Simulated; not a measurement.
Born–Oppenheimer molecular dynamics of C2H7BO2S (13 atoms, charge 0, multiplicity 1). It starts from a relaxed structure.

Method: RKS BHLYP-D4/STO-3G.

```json
{
  "ensemble": "NVT, Langevin thermostat",
  "time step": "0.5 fs",
  "steps asked": "250",
  "set temperature": "400 K",
  "friction": "0.05 /fs",
  "seed": "289653"
}
```

Frames 2.5 fs apart, positions in Å, forces in eV/Å.

Velocities at 50.0 fs (Å/ps):

```
B -7.39 10.93 2.93
S -5.33 4.26 5.49
C 8.15 1.81 -2.15
O -6.54 6.04 -6.79
O 0.54 1.74 1.59
C 0.96 4.96 -1.32
H 17.75 -18.24 -40.51
H -5.94 5.76 -9.83
H 8.35 -17.36 9.54
H -22.63 35.20 4.85
H 15.16 24.72 21.87
H 0.68 -25.44 -19.13
H 5.76 -21.86 19.66
```

```xyz
13
Properties=species:S:1:pos:R:3:forces:R:3 time_fs=50.0 energy_less_start_eV=0.558 T=485
B 0.464 -2.122 0.657 0.97 -0.30 0.55
S -0.734 -1.375 -0.278 -0.39 1.53 -0.74
C 0.138 0.246 -0.846 0.58 -1.40 -0.57
O 0.362 0.265 -2.254 1.14 -0.86 -0.26
O -0.580 1.432 -0.565 0.64 0.87 2.82
C -0.454 1.766 0.923 -2.80 -1.19 -3.93
H 1.562 -1.752 0.862 -0.57 0.17 -0.25
H 0.134 -3.109 1.141 0.02 -0.48 0.23
H 1.161 0.168 -0.401 -0.38 0.35 0.16
H -0.413 0.726 -2.667 -0.95 0.41 0.17
H -0.551 2.808 0.955 0.23 2.42 0.21
H 0.402 1.435 1.435 1.81 -0.89 0.64
H -1.374 1.384 1.341 -0.32 -0.63 0.97
13
Properties=species:S:1:pos:R:3:forces:R:3 time_fs=52.5 energy_less_start_eV=0.413 T=518
B 0.453 -2.096 0.667 0.54 -1.17 0.11
S -0.748 -1.362 -0.263 -0.48 1.90 -0.87
C 0.146 0.253 -0.852 0.81 -1.66 -0.15
O 0.351 0.281 -2.267 -0.93 0.36 -0.72
O -0.575 1.438 -0.559 0.47 1.06 2.51
C -0.463 1.776 0.915 -1.61 -0.42 -1.23
H 1.567 -1.792 0.757 -0.06 0.46 0.10
H 0.116 -3.099 1.126 0.13 -0.20 0.37
H 1.180 0.129 -0.398 -0.87 0.67 -0.14
H -0.468 0.804 -2.627 0.95 -0.71 0.72
H -0.519 2.895 1.028 0.22 -1.18 -0.20
H 0.438 1.353 1.392 0.02 0.34 -0.30
H -1.358 1.312 1.415 0.81 0.56 -0.22
13
Properties=species:S:1:pos:R:3:forces:R:3 time_fs=55.0 energy_less_start_eV=0.562 T=384
B 0.450 -2.074 0.680 -0.42 -1.76 -0.24
S -0.764 -1.349 -0.254 -0.20 1.98 -0.73
C 0.150 0.252 -0.860 0.42 -1.44 0.17
O 0.337 0.300 -2.273 -0.94 0.27 -0.30
O -0.572 1.449 -0.554 0.16 0.82 1.79
C -0.481 1.778 0.898 0.79 -1.81 1.29
H 1.558 -1.801 0.668 0.51 0.56 0.35
H 0.089 -3.084 1.144 0.40 0.27 0.32
H 1.179 0.135 -0.423 -0.55 0.56 0.14
H -0.486 0.844 -2.544 0.59 -0.42 -0.08
H -0.491 2.902 1.084 0.00 -1.59 -0.60
H 0.487 1.293 1.348 -1.84 1.50 -0.96
H -1.333 1.274 1.489 1.09 1.05 -1.14
13
Properties=species:S:1:pos:R:3:forces:R:3 time_fs=57.5 energy_less_start_eV=0.506 T=352
B 0.440 -2.064 0.689 -0.18 -1.80 -0.31
S -0.780 -1.337 -0.250 -0.01 1.89 -0.63
C 0.150 0.249 -0.867 -0.23 -0.79 0.48
O 0.324 0.316 -2.279 0.51 -0.80 0.52
O -0.565 1.467 -0.542 -0.23 0.21 0.57
C -0.498 1.774 0.888 1.78 -3.71 1.22
H 1.556 -1.758 0.609 -0.04 0.21 0.54
H 0.076 -3.082 1.185 0.66 0.82 0.06
H 1.162 0.169 -0.425 0.01 0.22 0.34
H -0.463 0.872 -2.482 -1.13 0.83 -0.98
H -0.468 2.821 1.108 -0.18 1.27 -0.34
H 0.463 1.300 1.282 -1.07 1.11 -0.33
H -1.278 1.281 1.535 0.11 0.55 -1.12
13
Properties=species:S:1:pos:R:3:forces:R:3 time_fs=60.0 energy_less_start_eV=0.493 T=405
B 0.432 -2.063 0.691 0.77 -0.26 -0.87
S -0.795 -1.322 -0.252 0.35 1.55 -0.44
C 0.159 0.247 -0.875 -1.21 0.08 0.99
O 0.308 0.340 -2.283 -0.18 -0.21 0.08
O -0.560 1.481 -0.532 -0.45 -0.34 -0.60
C -0.506 1.764 0.886 0.40 -0.85 -0.50
H 1.562 -1.722 0.577 -0.77 -0.11 0.60
H 0.116 -3.027 1.248 0.22 -0.05 0.31
H 1.144 0.208 -0.384 0.39 -0.09 0.06
H -0.472 0.950 -2.469 -0.07 0.07 -0.50
H -0.448 2.810 1.116 -0.34 1.20 -0.39
H 0.401 1.345 1.210 2.07 -0.64 1.28
H -1.256 1.308 1.513 -1.17 -0.37 -0.02
13
Properties=species:S:1:pos:R:3:forces:R:3 time_fs=62.5 energy_less_start_eV=0.455 T=403
B 0.429 -2.068 0.689 0.54 0.38 -0.72
S -0.808 -1.305 -0.255 0.79 0.98 -0.17
C 0.168 0.244 -0.877 -2.12 0.84 1.26
O 0.285 0.361 -2.283 -0.50 0.29 -0.62
O -0.548 1.483 -0.517 -0.53 -0.44 -1.18
C -0.506 1.754 0.887 1.08 1.29 0.94
H 1.549 -1.694 0.602 -0.69 -0.15 0.37
H 0.158 -2.991 1.326 -0.03 -0.18 0.11
H 1.123 0.241 -0.333 0.71 -0.35 -0.35
H -0.486 1.015 -2.501 0.93 -0.84 0.39
H -0.417 2.863 1.119 -0.66 -1.29 -0.83
H 0.430 1.351 1.230 0.83 -0.47 1.04
H -1.307 1.317 1.495 -0.36 -0.07 -0.23
13
Properties=species:S:1:pos:R:3:forces:R:3 time_fs=65.0 energy_less_start_eV=0.506 T=314
B 0.427 -2.063 0.683 -0.35 -0.56 0.80
S -0.817 -1.289 -0.259 0.95 0.41 -0.03
C 0.167 0.240 -0.871 -1.87 1.59 0.89
O 0.270 0.379 -2.288 0.87 -0.92 -0.17
O -0.541 1.484 -0.506 -0.24 -0.50 -0.98
C -0.499 1.752 0.897 2.26 -0.50 2.14
H 1.507 -1.646 0.664 0.15 0.13 -0.02
H 0.224 -2.978 1.436 -0.13 0.84 -1.11
H 1.131 0.268 -0.310 0.24 -0.57 -0.81
H -0.474 1.012 -2.542 -0.08 -0.05 0.61
H -0.414 2.855 1.095 -0.54 -0.87 -0.51
H 0.491 1.315 1.319 -2.03 0.67 -0.31
H -1.373 1.326 1.465 0.77 0.34 -0.50
13
Properties=species:S:1:pos:R:3:forces:R:3 time_fs=67.5 energy_less_start_eV=0.486 T=317
B 0.416 -2.063 0.687 0.01 0.05 1.07
S -0.824 -1.277 -0.258 0.97 0.12 0.06
C 0.165 0.241 -0.862 -1.86 1.92 0.11
O 0.258 0.395 -2.287 2.05 -2.09 0.36
O -0.542 1.490 -0.505 0.41 -0.85 -0.35
C -0.479 1.748 0.910 0.21 -1.21 1.20
H 1.488 -1.629 0.716 0.18 0.24 -0.33
H 0.278 -2.925 1.495 -0.60 0.33 -1.11
H 1.143 0.263 -0.326 0.15 -0.55 -0.70
H -0.456 1.024 -2.541 -1.19 0.87 0.39
H -0.442 2.820 1.064 -0.08 0.71 -0.05
H 0.449 1.315 1.393 -1.13 0.33 -0.46
H -1.401 1.360 1.421 0.88 0.13 -0.19
13
Properties=species:S:1:pos:R:3:forces:R:3 time_fs=70.0 energy_less_start_eV=0.520 T=250
B 0.402 -2.065 0.699 0.41 1.32 0.51
S -0.834 -1.267 -0.254 0.91 -0.18 0.26
C 0.156 0.245 -0.852 -1.30 1.62 -0.14
O 0.258 0.398 -2.273 0.25 -0.61 -0.53
O -0.548 1.496 -0.511 1.10 -1.18 0.36
C -0.459 1.733 0.921 -2.15 1.24 -0.57
H 1.465 -1.591 0.727 0.04 0.09 -0.43
H 0.313 -2.861 1.539 -0.91 -0.53 -0.59
H 1.163 0.229 -0.361 -0.24 -0.31 -0.47
H -0.487 1.056 -2.518 0.44 -0.55 0.75
H -0.473 2.829 1.046 0.44 -0.20 0.12
H 0.372 1.286 1.432 0.95 -0.36 0.27
H -1.401 1.390 1.366 0.07 -0.35 0.47
13
Properties=species:S:1:pos:R:3:forces:R:3 time_fs=72.5 energy_less_start_eV=0.618 T=214
B 0.397 -2.067 0.708 0.64 2.78 -0.51
S -0.842 -1.254 -0.252 0.76 -0.60 0.50
C 0.132 0.251 -0.844 0.17 0.80 -0.69
O 0.262 0.399 -2.270 -0.86 0.04 -0.31
O -0.552 1.497 -0.509 1.25 -1.04 0.61
C -0.454 1.724 0.925 -2.14 2.72 -0.67
H 1.459 -1.554 0.726 -0.33 -0.30 -0.37
H 0.294 -2.819 1.544 -0.92 -1.36 0.21
H 1.176 0.174 -0.420 -0.75 0.09 -0.09
H -0.511 1.056 -2.479 0.92 -0.89 0.34
H -0.470 2.850 1.055 0.68 -1.39 0.05
H 0.334 1.236 1.461 1.25 -0.29 0.21
H -1.395 1.410 1.352 -0.67 -0.56 0.71
13
Properties=species:S:1:pos:R:3:forces:R:3 time_fs=75.0 energy_less_start_eV=0.515 T=328
B 0.396 -2.061 0.715 0.11 2.27 -0.47
S -0.850 -1.239 -0.251 0.65 -0.91 0.75
C 0.106 0.258 -0.843 0.64 -0.10 -1.53
O 0.261 0.403 -2.273 0.12 -1.12 0.46
O -0.555 1.494 -0.511 0.96 -0.32 0.99
C -0.458 1.727 0.924 -1.39 -1.04 1.04
H 1.460 -1.546 0.700 -0.40 -0.49 -0.06
H 0.233 -2.872 1.518 -0.51 -0.57 -0.34
H 1.152 0.127 -0.507 -0.05 0.32 0.84
H -0.499 1.016 -2.440 -0.83 0.65 -0.68
H -0.445 2.795 1.096 0.65 0.77 0.00
H 0.365 1.193 1.473 -0.50 0.73 -0.89
H -1.419 1.408 1.393 0.55 -0.20 -0.11
13
Properties=species:S:1:pos:R:3:forces:R:3 time_fs=77.5 energy_less_start_eV=0.564 T=244
B 0.403 -2.048 0.717 -1.74 0.49 -0.02
S -0.858 -1.232 -0.254 0.55 -1.15 0.93
C 0.080 0.264 -0.845 0.76 -0.97 -1.81
O 0.253 0.401 -2.279 -0.14 -0.96 0.76
O -0.558 1.488 -0.510 0.40 0.75 1.39
C -0.471 1.724 0.933 -0.93 -2.23 0.46
H 1.442 -1.562 0.686 0.64 -0.03 0.11
H 0.171 -2.944 1.481 0.06 0.73 -1.13
H 1.102 0.079 -0.521 0.74 0.57 1.09
H -0.516 1.006 -2.432 -0.86 0.73 -0.94
H -0.419 2.751 1.161 0.54 2.21 -0.20
H 0.382 1.205 1.429 -0.56 0.29 -0.47
H -1.425 1.419 1.419 0.55 -0.44 -0.18
```

Of the whole run (125 fs, mean temperature of the second half 340 K): The mean temperature of the second half is 15 % below the set value. A run of 0.12 ps of so small a system gives no equilibrium averages. Limits of this set-up: minimal basis.

Run time: 9.4 min on 1 thread of Arm Neoverse V1, with other jobs on the host, peak memory 0.095 GiB.
